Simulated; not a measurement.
The californium ion Cf2+, configuration [Rn] 5f10. Calculated with a radial shooting solver on a logarithmic mesh with Libxc functionals: scalar-relativistic Kohn-Sham, PBE, spin-polarised, spherical densities, finite nucleus; open shells are filled with parallel spins first (spin-orbit coupling, left out, can overturn this in heavy ions); Fermi nuclear charge, rms radius 5.84 fm (estimated from 0.836 A^(1/3) + 0.57 fm).

Normalised radial functions P(r) = r R(r), r in bohr:

| r | 6p down | 5f up |
|---|---|---|
| 0.001424 | 0.0048 | 0.0000 |
| 0.001915 | 0.0076 | 0.0000 |
| 0.002575 | 0.0120 | 0.0000 |
| 0.003461 | 0.0188 | 0.0000 |
| 0.004617 | 0.0289 | 0.0000 |
| 0.006207 | 0.0440 | 0.0000 |
| 0.008345 | 0.0655 | 0.0001 |
| 0.01113 | 0.0929 | 0.0003 |
| 0.01496 | 0.1259 | 0.0008 |
| 0.02012 | 0.1567 | 0.0023 |
| 0.02683 | 0.1696 | 0.0060 |
| 0.03608 | 0.1425 | 0.0156 |
| 0.04851 | 0.0534 | 0.0378 |
| 0.06521 | -0.0895 | 0.0849 |
| 0.08698 | -0.2127 | 0.1687 |
| 0.1169 | -0.2014 | 0.2993 |
| 0.1572 | 0.0142 | 0.4448 |
| 0.2097 | 0.2736 | 0.5158 |
| 0.2819 | 0.2702 | 0.3957 |
| 0.3791 | -0.1109 | 0.0235 |
| 0.5056 | -0.4575 | -0.4749 |
| 0.6797 | -0.2877 | -0.8827 |
| 0.9139 | 0.3358 | -0.9926 |
| 1.229 | 0.8384 | -0.8338 |
| 1.639 | 0.8792 | -0.5737 |
| 2.203 | 0.5839 | -0.3259 |
| 2.962 | 0.2557 | -0.1527 |
| 3.951 | 0.0730 | -0.0578 |
| 5.312 | 0.0110 | -0.0148 |

6p down: eigenvalue -37.609 eV, 4 radial nodes at r = 0.0546, 0.155, 0.353, 0.788 bohr, <r> = 1.66 bohr, 90 % of the charge inside 2.40 bohr. 5f up: eigenvalue -19.316 eV, 1 radial node at r = 0.385 bohr, <r> = 1.17 bohr, 90 % of the charge inside 1.89 bohr.

The run behind this took 0.31 s of wall time on one thread (processor not recorded).
